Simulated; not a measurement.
Isoelectronic series with 31 electrons, all held in the configuration [Ar] 3d10 4s2 4p1, which need not be the ground one along the series. Method: non-relativistic Kohn-Sham, PBE, spin-polarised, spherical densities, point nucleus; open shells are filled with parallel spins first (spin-orbit coupling, left out, can overturn this in heavy ions); computed with a radial shooting solver on a logarithmic mesh with Libxc functionals. Total energies (hartree) and screening constants sigma, defined by e = -(Z - sigma)^2 / (2 n^2) hartree:

\begin{tabular}{lrrr}
ion & E (hartree) & 4p up & 4s down \\ \hline
Ga & -1924.57049 & 29.151 & 27.879 \\
Ag16+ & -5103.23071 & 25.625 & 24.739 \\
Cs24+ & -7288.7297 & 25.242 & 24.342 \\
Eu32+ & -9870.6850 & 25.004 & 24.092 \\
Lu40+ & -12848.9047 & 24.840 & 23.920 \\
Au48+ & -16223.2920 & 24.721 & 23.793 \\
Fr56+ & -19993.7924 & 24.630 & 23.696 \\
Am64+ & -24160.3730 & 24.558 & 23.620 \\
Lr72+ & -28723.0124 & 24.500 & 23.557 \\
Rg80+ & -33681.6963 & 24.452 & 23.506 \\
\end{tabular}

Timing: 10 timed runs behind this needed 0.14 to 0.24 s of wall time each (median 0.17 s), on one thread (processor not recorded).
